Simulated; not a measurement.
The radium ion Ra2+ inside a hard spherical wall (all orbitals vanish at R), configuration held at [Rn] and not refilled when levels cross. Method: scalar-relativistic Kohn-Sham, PBE, spin-polarised, spherical densities, point nucleus; computed with a radial shooting solver on a logarithmic mesh with Libxc functionals. Eigenvalues in eV for spin up, with the zero of energy where the potential of the charges vanishes at infinity; a dash marks a level that is unbound or too diffuse for the functional's potential to be trusted. A positive occupied level is held by the wall or, in an anion where self-interaction has pushed it up, behind a barrier. The pressure on the wall is -dE/dV.

\begin{tabular}{lrrrrrrrrr}
R (bohr) & E (hartree) & kinetic (hartree) & e(5p) & e(5d) & e(6s) & e(6p) & e(7s, empty) & e(6d, empty) & pressure (GPa) \\ \hline
free & -24973.7381 & 28896.715 & -172.04 & -81.595 & -47.244 & -28.659 & -12.592 & -11.673 & 0 \\
20 & -24973.7381 & 28896.715 & -172.04 & -81.595 & -47.244 & -28.659 & -12.592 & -11.673 & < 0.0001 \\
12 & -24973.7381 & 28896.715 & -172.04 & -81.595 & -47.244 & -28.659 & -12.592 & -11.673 & < 0.0001 \\
8 & -24973.7381 & 28896.716 & -172.04 & -81.594 & -47.243 & -28.659 & -12.486 & -11.636 & 0.00123 \\
7 & -24973.7379 & 28896.718 & -172.03 & -81.587 & -47.238 & -28.653 & -12.208 & -11.533 & 0.0195 \\
6 & -24973.7362 & 28896.741 & -171.97 & -81.529 & -47.189 & -28.604 & -11.280 & -11.166 & 0.296 \\
5 & -24973.7182 & 28896.924 & -171.56 & -81.134 & -46.868 & -28.261 & -8.249 & -9.880 & 4.25 \\
3.5 & -24973.1793 & 28900.521 & -166.26 & -76.073 & -42.665 & -22.989 & 15.242 & 1.059 & 233 \\
3 & -24972.0588 & 28906.517 & -160.01 & -70.221 & -37.016 & -15.293 & 41.963 & 14.217 & 969 \\
2 & -24955.6993 & 28975.962 & -120.22 & -31.941 & 19.903 & 60.299 & 239.32 & 120.21 & 27700 \\
1.5 & -24899.2521 & 29175.585 & -49.740 & 47.019 & 181.56 & 255.06 & 640.11 & 349.18 & 239000 \\
\end{tabular}

Timing: 11 timed runs behind this took 0.33 to 0.39 s of wall time each (median 0.37 s), on one thread (processor not recorded).
